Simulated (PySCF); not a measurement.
The same groups moved round the core (benzothiophene ethynyl+boryl). Gas-phase values, no solvent. One relaxed conformer stands for each flexible species; it need not be the lowest. Strings in code marks are SMILES.

The HOMO–LUMO gap from two functionals at the same geometries (PBE0-D3(BJ)/def2-SVP), both in PySCF: PBE-D3(BJ)/def2-TZVP and PBE0-D3(BJ)/def2-TZVP. 

```csv
species,PBE-D3(BJ)/def2-TZVP (eV)
`Bc1c(C#C)ccc2ccsc12`,2.45
`Bc1c(C#C)ccc2sccc12`,2.60
`Bc1cc(C#C)c2ccsc2c1`,2.65
`Bc1cc(C#C)c2sccc2c1`,2.80
`Bc1cc(C#C)cc2ccsc12`,2.60
`Bc1cc(C#C)cc2sccc12`,2.58
`Bc1cc2ccc(C#C)cc2s1`,2.48
`c1sc2c(cc(B)c(c2)C#C)c1`,2.72
`Bc1cc2sccc2cc1C#C`,2.68
`Bc1ccc(C#C)c2ccsc12`,2.43
```

What does PBE0-D3(BJ)/def2-TZVP give for each?


- `Bc1c(C#C)ccc2ccsc12`: 4.12
- `Bc1c(C#C)ccc2sccc12`: 4.27
- `Bc1cc(C#C)c2ccsc2c1`: 4.27
- `Bc1cc(C#C)c2sccc2c1`: 4.47
- `Bc1cc(C#C)cc2ccsc12`: 4.31
- `Bc1cc(C#C)cc2sccc12`: 4.23
- `Bc1cc2ccc(C#C)cc2s1`: 4.07
- `c1sc2c(cc(B)c(c2)C#C)c1`: 4.39
- `Bc1cc2sccc2cc1C#C`: 4.34
- `Bc1ccc(C#C)c2ccsc12`: 4.04
Over these rows, drawn at random from the members with no instability flagged (it was tested for open shells, ions and some series alone), PBE minus PBE0-D3(BJ): mean -1.65 eV, from -1.71 eV to -1.59 eV.
